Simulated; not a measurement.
Values are calculated unless marked as measured or tabulated.
All-electron atom: the scandium ion Sc+ in [Ar] 3d1 4s1. Level of theory: non-relativistic Kohn-Sham, r2SCAN, spin-polarised, spherical densities, point nucleus; open shells are filled with parallel spins first; meta-GGA in the generalised Kohn-Sham scheme (a radial shooting solver on a logarithmic mesh with Libxc functionals).

Unscreened Slater integrals over Kohn-Sham orbitals (cm^-1). They are taken over the spin-up orbitals.

| integral | value |
|---|---|
| F0(3d,3d) | 120210 |
| F2(3d,3d) | 53896 |
| F4(3d,3d) | 33211 |
| F0(3d,4s) | 71475 |
| G2(3d,4s) | 13470 |
| F0(3d,3p) | 140120 |
| F2(3d,3p) | 64010 |
| G1(3d,3p) | 79621 |
| G3(3d,3p) | 47431 |
| F0(3d,3s) | 144250 |
| G2(3d,3s) | 59180 |
| F0(4s,4s) | 59054 |
| F0(4s,3p) | 75031 |
| G1(4s,3p) | 5009.0 |
| F0(4s,3s) | 75554 |
| G0(4s,3s) | 3444.2 |
| F0(3p,3p) | 169520 |
| F2(3p,3p) | 85248 |
| F0(3p,3s) | 175790 |
| G1(3p,3s) | 117010 |
| F0(3s,3s) | 182800 |

Derived for the open shells (J is the average intra-shell exchange parameter used in DFT+U). 3d: Racah B = F2/49 - 5 F4/441 = 723.4 cm^-1, C = 35 F4/441 = 2636 cm^-1, C/B = 3.64, F4/F2 = 0.616, J = (F2 + F4)/14 = 6222 cm^-1.

The run behind this needed 0.17 s on one thread (processor not recorded).
